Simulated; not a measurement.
Species: the dysprosium ion Dy5+. Configuration: [Kr] 4d9 4f8 5s2 5p6 (not the ground configuration). Method: scalar-relativistic Kohn-Sham, r2SCAN, spin-polarised, spherical densities, finite nucleus; open shells are filled with parallel spins first (spin-orbit coupling, left out, can overturn this in heavy ions); meta-GGA in the generalised Kohn-Sham scheme; Fermi nuclear charge, rms radius 5.2218 fm; computed with a radial shooting solver on a logarithmic mesh with Libxc functionals.

Unscreened Slater integrals over Kohn-Sham orbitals (eV). They are taken over the spin-up orbitals.

F0(4f,4f): 35.025
F2(4f,4f): 17.069
F4(4f,4f): 10.798
F6(4f,4f): 7.7940
F0(4f,5p): 21.731
F2(4f,5p): 7.3977
G2(4f,5p): 3.3282
G4(4f,5p): 2.7049
F0(4f,5s): 23.840
G3(4f,5s): 3.9481
F0(5p,5p): 18.015
F2(5p,5p): 9.8015
F0(5p,5s): 18.996
G1(5p,5s): 12.875
F0(5s,5s): 20.222

Derived for the open shells (J is the average intra-shell exchange parameter used in DFT+U). 4f: F4/F2 = 0.633, F6/F2 = 0.457, J = (286 F2 + 195 F4 + 250 F6)/6435 = 1.389 eV.

Time and hardware: the run behind this took 0.52 s (wall time) on one thread (processor not recorded).
